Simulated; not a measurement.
A set of 12 reactions (redistribution), with CCSD(T)/CBS values in kJ/mol:

```tsv
reaction	ΔE
`BC[SiH2][NH][AlH2]` + `OB[SiH3]` → `BC[SiH2]BO` + `[AlH2][NH][SiH3]`	4.5
`Cl[SiH2][SiH2][GeH3]` + `CN[SiH2]O` → `O[SiH2][SiH2][GeH3]` + `CN[SiH2]Cl`	6.4
`[CH3][Mg][O][SiH3]` + `[OH][In]([OH])[SH]` → `[CH3][Mg][OH]` + `[OH][In]([SH])[O][SiH3]`	18.9
`C[SiH](C)[AlH][NH2]` + `C=[CH][GeH3]` → `C[SiH](C)[GeH3]` + `C=[CH][AlH][NH2]`	-39.7
`[CH3][V](=[NH])([F])[F]` + `CBC(F)Cl` → `[NH]=[V]([F])([F])[F]` + `CBC(C)Cl`	-175.4
`[SH][SnH]([Cl])[Cl]` + `C[O][GeH]([CH3])[SiH3]` → `C[O][SnH]([Cl])[Cl]` + `[CH3][GeH]([SiH3])[SH]`	7.8
`O[Si](F)(Cl)[TeH]` + `[SiH3]C1(Cl)CC1` → `ClC1([TeH])CC1` + `O[Si](F)([SiH3])Cl`	92.4
`N=[C](S)[GeH3]` + `[SiH3]C1=CC1` → `[GeH3][C]1=CC1` + `N=C([SiH3])S`	7.8
`[GeH3][GeH3]` + `O=C1C[SiH]1[SiH2]O` → `[OH][GeH2][GeH3]` + `O=C1C[SiH]1[SiH3]`	63.9
`S[SiH2][SeH]` + `[SiH3][SiH2]CCl` → `S[SiH2]CCl` + `[SiH3][SiH2][SeH]`	-6.8
`[NH2][Sc]([NH2])[OH]` + `[OH][In]([SH])[O][SiH3]` → `[NH2][Sc]([OH])[O][SiH3]` + `[NH2][In]([OH])[SH]`	-65.6
`CB[TeH]` + `F[CH]([SiH3])[GaH2]` → `C[B]([GaH2])[TeH]` + `FC[SiH3]`	-6.5
```

Isolated molecules relaxed with PBE0-D4/def2-TZVP; ΔE leaves out vibrations. CCSD(T)/CBS adds triple-zeta CCSD(T) − MP2 to the extrapolated MP2 energy (def2 sets, frozen cores). DFT in def2-TZVPP. def2 core potentials past Kr. For Ga, Ge, In, Mg, Sc, Se, Sn, Te, V outer-core shells are correlated without core-valence functions, which leaves a few kJ/mol of doubt a bond. Scalar relativity is left out up to krypton. Each species was taken in one conformer, which may not be the lowest. Close contacts that the SMILES don't draw, and that count in the energies: Cl···B 2.39 Å in `CBC(F)Cl`; Cl···B 2.30 Å in `CBC(C)Cl`.

(1) Give the mean, mean absolute and largest difference (level minus CCSD(T)/CBS, kJ/mol) for: PBE-D4, r2SCAN-D4, PBE0-D4, ωB97X-V, ωB97M-V, B2PLYP, PBE, r2SCAN, PBE0, HF/def2-TZVPP, MP2/def2-TZVPP, CCSD(T)/def2-TZVPP, MP2/def2-QZVPP, MP2/CBS(def2). (An estimate is asked.)

The largest T1 diagnostic in the set is 0.030, for `[CH3][V](=[NH])([F])[F]` (customary mark 0.02).

CCSD(T)/CBS is a level of theory with its own doubt, and the functionals carry their triple-zeta basis error, so these figures describe this set and don't rank the functionals.

Answers

(1) The program gave:
| level | mean | mean absolute | largest |
| --- | --- | --- | --- |
| PBE-D4 | -1.4 | 3.2 | -8.3 |
| r2SCAN-D4 | -0.5 | 2.6 | -10.2 |
| PBE0-D4 | -0.2 | 1.4 | 2.9 |
| ωB97X-V | 0.1 | 1.5 | 4.6 |
| ωB97M-V | 1.0 | 2.2 | 6.2 |
| B2PLYP | -0.6 | 2.3 | -11.3 |
| PBE | -1.0 | 3.3 | -7.7 |
| r2SCAN | -0.4 | 2.6 | -9.5 |
| PBE0 | 0.1 | 1.6 | 3.6 |
| HF/def2-TZVPP | 3.7 | 5.4 | 18.0 |
| MP2/def2-TZVPP | -3.1 | 4.1 | -36.7 |
| CCSD(T)/def2-TZVPP | -0.3 | 1.4 | -3.1 |
| MP2/def2-QZVPP | -2.9 | 4.1 | -36.0 |
| MP2/CBS(def2) | -2.8 | 4.4 | -34.7 |

Wall-clock times of runs on species here (6 to 15 atoms): PBE-D4/def2-TZVPP single point (47 runs), 0.65 to 8 s each on 2 to 4 threads, plus one NVIDIA H100 GPU for 2 of the runs; r2SCAN-D4/def2-TZVPP single point (47 runs), 1.2 to 18 s each on 2 to 4 threads, plus one NVIDIA H100 GPU for 2 of the runs; B97M-V/def2-TZVPP single point (34 runs), 2.2 to 29 s each on 2 to 4 threads, plus one NVIDIA H100 GPU for one of the runs; CCSD(T)/def2-QZVPP single point (2 runs), 6.5 to 17 s each on one NVIDIA H100 GPU, with 2 threads; PBE0-D4/def2-TZVP relaxation (47 runs), 9.5 s to 2.8 min each on 2 to 4 threads, plus one NVIDIA H100 GPU for 4 of the runs; PBE0-D4/def2-TZVP vibrational analysis (34 runs), 21 s to 4.6 min each on 2 to 4 threads, plus one NVIDIA H100 GPU for 3 of the runs. They ran on various AMD EPYC, Arm Neoverse and Intel Xeon processors (where recorded). Some hosts and some GPUs were shared with other jobs. The program was a development build.
